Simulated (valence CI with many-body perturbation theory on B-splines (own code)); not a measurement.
## Lv⁸⁵⁺: E2, M1 decay

Method: relativistic CI+MBPT: three valence electrons over a frozen Dirac-Fock core [Ar] 3d10, radial functions for each j: 11 s, 11 p, 9 d, 7 f, 5 g, 2 h, 1 i, with the one-electron correlation potential Σ1 (screened to all orders), the two-electron term Σ2, the three-electron term Σ3, Breit, model QED; selected single and double excitations, second order for the rest (own B-spline code, finite nucleus).

The last digits are not significant, and no measured levels were compared; by estimate large intervals hold to a few tenths of a per cent, small ones and those within an open d or f shell to about a per cent. The start configuration was taken from a lighter ion of the sequence.

Lines 1 to 16 of 16 in falling wavelength, among levels below 3359.0 eV, chosen from the decays that carry over 1 % of a level's rate. Wavelengths and rates use the calculated energies. Electric multipoles are in the length gauge, E1 and E2 with the static RPA response of the core. Weak lines are less certain than strong ones. Lines between different terms over intervals too small for the method are left out, as are lines whose strength nearly cancels.

Levels are named by their leading jj configuration (3d3/2^4 stands for four electrons in 3d with j = 3/2), which in mixed levels can hold well under half, so a name can repeat and another be missing. Letters in brackets count levels of one name in rising energy.

| λ vac (nm) | Upper | Lower | Type | A (s⁻¹) | Branch % |
| --- | --- | --- | --- | --- | --- |
| 1.076 | (4s 4p3/2 4d5/2) J=9/2 | (4s 4p1/2 4d5/2) J=5/2 [b] | E2 | 2.29e+08 | 1.8 |
| 1.066 | (4s 4p3/2 4d5/2) J=9/2 | (4s 4p1/2 4d5/2) J=7/2 | M1 | 6.28e+09 | 48.2 |
| 1.066 | (4s 4p3/2 4d5/2) J=9/2 | (4s 4p1/2 4d5/2) J=7/2 | E2 | 1.17e+09 | 9.0 |
| 1.053 | (4s 4p3/2 4d5/2) J=9/2 | (4s 4p1/2 4d5/2) J=5/2 [a] | E2 | 2.25e+09 | 17.3 |
| 1.047 | (4s 4p1/2 4p3/2) J=5/2 | (4s 4p1/2^2) J=1/2 | E2 | 3.06e+09 | 5.5 |
| 1.037 | (4s^2 4p3/2) J=3/2 | (4s^2 4p1/2) J=1/2 | M1 | 6.37e+09 | 28.6 |
| 1.037 | (4s^2 4p3/2) J=3/2 | (4s^2 4p1/2) J=1/2 | E2 | 3.88e+09 | 17.4 |
| 0.7240 | (4s 4p1/2 4d3/2) J=5/2 | (4s^2 4p1/2) J=1/2 | E2 | 1.84e+10 | 11.8 |
| 0.7181 | (4p1/2^2 4d3/2) J=3/2 | (4s 4p1/2^2) J=1/2 | E2 | 2.85e+10 | 6.2 |
| 0.6389 | (4s 4p1/2 4d5/2) J=5/2 [b] | (4s^2 4p1/2) J=1/2 | E2 | 4.96e+10 | 1.8 |
| 0.6381 | (4s 4p1/2 4d5/2) J=3/2 | (4s^2 4p1/2) J=1/2 | E2 | 6.02e+10 | 1.4 |
| 0.6375 | (4p1/2^2 4d5/2) J=5/2 | (4s 4p1/2^2) J=1/2 | E2 | 4.01e+10 | 1.5 |
| 0.6359 | (4s 4p3/2 4d5/2) J=1/2 | (4s^2 4p3/2) J=3/2 | E2 | 5.83e+10 | 1.3 |
| 0.6083 | (4s 4p1/2 4f5/2) J=5/2 [b] | (4s 4p1/2^2) J=1/2 | E2 | 5.05e+10 | 2.6 |
| 0.6082 | (4s 4p1/2 4f5/2) J=3/2 | (4s 4p1/2^2) J=1/2 | E2 | 4.91e+10 | 2.1 |
| 0.6067 | (4s^2 4f5/2) J=5/2 | (4s^2 4p1/2) J=1/2 | E2 | 4.88e+10 | 2.7 |

Time and hardware: the calculation behind this took 2 min of wall time on one thread of Arm Neoverse V1. The host was shared with other jobs, which can slow a run.
